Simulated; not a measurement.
C₂H₆OSi, closed shell: a pair in one relaxed arrangement.

The input file, in.yaml:

```yaml
crystal:
  periodic: [false, false, false]
  atoms:
    - {symbol: C, position_ang: [0.929796, -0.023086, -2.183145]}
    - {symbol: C, position_ang: [-0.254690, -0.039521, -2.358862]}
    - {symbol: H, position_ang: [1.983279, -0.008971, -2.028758]}
    - {symbol: H, position_ang: [-1.307626, -0.054572, -2.516845]}
    - {symbol: Si, position_ang: [-0.167149, -0.090322, 1.130469]}
    - {symbol: O, position_ang: [-0.407884, -0.185458, 2.761506]}
    - {symbol: H, position_ang: [1.089905, 0.643220, 0.818748]}
    - {symbol: H, position_ang: [-0.080964, -1.491207, 0.664729]}
    - {symbol: H, position_ang: [-1.296523, 0.614382, 0.464639]}
    - {symbol: H, position_ang: [-0.488344, 0.635634, 3.247418]}
basis:
  gaussian: {orbitals: "def2-TZVPPD.json"}
hamiltonian: {xc: {name: wB97X-V}}
```

The basis file named in the input lies beside it (Basis Set Exchange, JSON).

Launched with

```bash
dft run in.yaml --threads 4 --pin off --events-out ev --progress --plain --max-ram 9574MiB
```

The run's output:

```
Functional definition: wB97X-V
  name "wB97X-V"
  cite "Mardirossian & Head-Gordon, Phys. Chem. Chem. Phys. 16, 9904 (2014) doi:10.1039/C3CP54374A"
  cite "Becke, J. Chem. Phys. 107, 8554 (1997) doi:10.1063/1.475007"
  cite "Vydrov & Van Voorhis, J. Chem. Phys. 133, 244103 (2010) doi:10.1063/1.3521275"
  parameter omega = 0.3/bohr
  parameter cx = 0.167
  parameter cx1 = 0.603
  parameter cx2 = 1.194
  parameter css0 = 0.556
  parameter css1 = -0.257
  parameter cos0 = 1.219
  parameter cos1 = -1.850
  parameter b = 6.0
  parameter c = 0.01
  exchange = spin_sum(e_x_unif_sr(omega)*poly(b97_u_x, 1 - cx, cx1, cx2)) + cx*exact_x_sr(omega) + exact_x_lr(omega)
  correlation = spin_sum(e_c_pw_same_spin*poly(b97_u_same, css0, css1))
      + integral(e_c_pw_opposite_spin*poly(b97_u_opposite, cos0, cos1)) + vv10(b, c)
1201 factors; their error is unknown
372 factors; integrals over basis functions are off by at most 2.5e-5 eV
mean field evaluation 1: about -12089.1280 eV, gradient 5.5e1 eV
mean field evaluation 2: about -12089.4328 eV, gradient 5.6e1 eV
mean field evaluation 4: about -12094.4231 eV, gradient 1.4e0 eV
mean field evaluation 8: about -12094.4378 eV, gradient 4.8e-1 eV
mean field evaluation 16: about -12094.4381 eV, gradient 1.6e-5 eV
mean field -12094.43808473 eV, -444.4624017093 hartree, gradient 1.6e-5 eV, S^2 0.000000; 0 other end points of the search recorded, 0 dependent functions left out
reference -12094.43808212 eV, -444.4624016133 hartree; 20, 20 occupied and 244, 244 virtual orbitals, 1201 factors
Total energy: -12094.43808212 eV, -444.4624016133 hartree
```

The run took 6 s on 4 CPU threads of an Arm Neoverse V2 (shared host), with 0.6 GiB of host memory at its peak.
